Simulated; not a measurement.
Values are calculated unless marked as measured or tabulated.
All-electron atom: Sg12+ in [Rn] 5f8 (the NIST ground configuration).

Level of theory: scalar-relativistic Kohn-Sham, B86b exchange with PBE correlation, spin-polarised, spherical densities, point nucleus; open shells are filled with parallel spins first (spin-orbit coupling, left out, can overturn this in heavy ions) (a radial shooting solver on a logarithmic mesh with Libxc functionals).

Energy parts (Ry):
| part | energy |
|---|---|
| total | -80985.2749 |
| kinetic | 103747.8272 |
| electron-nucleus | -211228.4741 |
| Hartree | 27711.4131 |
| exchange-correlation | -1216.0412 |

Orbitals (lengths in bohr, moments of r in powers of bohr; <r^-3> diverges for s and p1/2; r(max) is where P^2 peaks):
1s up: occ. 1; eigenvalue (Ry) -12257.99; <r> 0.01081; r(max) 0.006024; <r^2> 0.0001685
1s down: occ. 1; eigenvalue (Ry) -12257.99; <r> 0.01081; r(max) 0.006024; <r^2> 0.0001685
2s up: occ. 1; eigenvalue (Ry) -2443.703; <r> 0.04540; r(max) 0.03796; <r^2> 0.002473
2s down: occ. 1; eigenvalue (Ry) -2443.699; <r> 0.04540; r(max) 0.03796; <r^2> 0.002473
2p up: occ. 3; eigenvalue (Ry) -1898.707; <r> 0.04466; <r^-3> 89420; r(max) 0.03433; <r^2> 0.002456
2p down: occ. 3; eigenvalue (Ry) -1898.702; <r> 0.04466; <r^-3> 89430; r(max) 0.03433; <r^2> 0.002456
3s up: occ. 1; eigenvalue (Ry) -656.8696; <r> 0.1180; r(max) 0.1090; <r^2> 0.01599
3s down: occ. 1; eigenvalue (Ry) -656.7596; <r> 0.1180; r(max) 0.1090; <r^2> 0.01599
3p up: occ. 3; eigenvalue (Ry) -510.4088; <r> 0.1263; <r^-3> 22990; r(max) 0.1161; <r^2> 0.01854
3p down: occ. 3; eigenvalue (Ry) -510.2873; <r> 0.1263; <r^-3> 22990; r(max) 0.1161; <r^2> 0.01853
3d up: occ. 5; eigenvalue (Ry) -412.7871; <r> 0.1159; <r^-3> 2177; r(max) 0.09579; <r^2> 0.01569
3d down: occ. 5; eigenvalue (Ry) -412.6897; <r> 0.1159; <r^-3> 2178; r(max) 0.09578; <r^2> 0.01569
4s up: occ. 1; eigenvalue (Ry) -193.6598; <r> 0.2522; r(max) 0.2416; <r^2> 0.07181
4s down: occ. 1; eigenvalue (Ry) -193.5908; <r> 0.2523; r(max) 0.2417; <r^2> 0.07182
4p up: occ. 3; eigenvalue (Ry) -146.2026; <r> 0.2794; <r^-3> 6513; r(max) 0.2666; <r^2> 0.08862
4p down: occ. 3; eigenvalue (Ry) -146.1476; <r> 0.2794; <r^-3> 6510; r(max) 0.2666; <r^2> 0.08859
4d up: occ. 5; eigenvalue (Ry) -108.9922; <r> 0.2884; <r^-3> 577.4; r(max) 0.2690; <r^2> 0.09552
4d down: occ. 5; eigenvalue (Ry) -108.9288; <r> 0.2883; <r^-3> 577.3; r(max) 0.2691; <r^2> 0.09545
4f up: occ. 7; eigenvalue (Ry) -72.93699; <r> 0.2757; <r^-3> 135.0; r(max) 0.2279; <r^2> 0.08784
4f down: occ. 7; eigenvalue (Ry) -72.83283; <r> 0.2756; <r^-3> 135.0; r(max) 0.2281; <r^2> 0.08776
5s up: occ. 1; eigenvalue (Ry) -59.74737; <r> 0.5024; r(max) 0.4855; <r^2> 0.2819
5s down: occ. 1; eigenvalue (Ry) -59.43978; <r> 0.5014; r(max) 0.4848; <r^2> 0.2809
5p up: occ. 3; eigenvalue (Ry) -44.11964; <r> 0.5733; <r^-3> 1808; r(max) 0.5495; <r^2> 0.3682
5p down: occ. 3; eigenvalue (Ry) -43.73947; <r> 0.5723; <r^-3> 1820; r(max) 0.5486; <r^2> 0.3671
5d up: occ. 5; eigenvalue (Ry) -30.71701; <r> 0.6444; <r^-3> 142.3; r(max) 0.6044; <r^2> 0.4690
5d down: occ. 5; eigenvalue (Ry) -30.30889; <r> 0.6442; <r^-3> 142.9; r(max) 0.6033; <r^2> 0.4690
5f up: occ. 7; eigenvalue (Ry) -18.06258; <r> 0.7608; <r^-3> 24.79; r(max) 0.6745; <r^2> 0.6646
5f down: occ. 1; eigenvalue (Ry) -17.66971; <r> 0.7646; <r^-3> 24.66; r(max) 0.6739; <r^2> 0.6726
6s up: occ. 1; eigenvalue (Ry) -21.50556; <r> 0.9883; r(max) 0.9514; <r^2> 1.083
6s down: occ. 1; eigenvalue (Ry) -21.22642; <r> 0.9945; r(max) 0.9548; <r^2> 1.096
6p up: occ. 3; eigenvalue (Ry) -16.70247; <r> 1.158; <r^-3> 461.7; r(max) 1.110; <r^2> 1.487
6p down: occ. 3; eigenvalue (Ry) -16.51223; <r> 1.167; <r^-3> 449.5; r(max) 1.116; <r^2> 1.508

The highest occupied level is 6p down at -224.66 eV. Summed over all electrons, <r^2> = 27.13 bohr^2, which gives a Langevin (diamagnetic) susceptibility term of -21.5 x 10^-6 cm^3/mol. For comparison, the ionisation energy in NIST's Atomic Spectra Database is 251 eV (theoretical). In exact Kohn-Sham theory the highest level is minus the ionisation energy, but local and semilocal functionals leave it too shallow, through self-interaction and a potential that decays too fast; potentials with the right tail come closer.

Cost: the calculation behind this took 0.52 s of wall time on one thread of Intel Xeon Platinum 8259CL. The host was shared with other jobs.
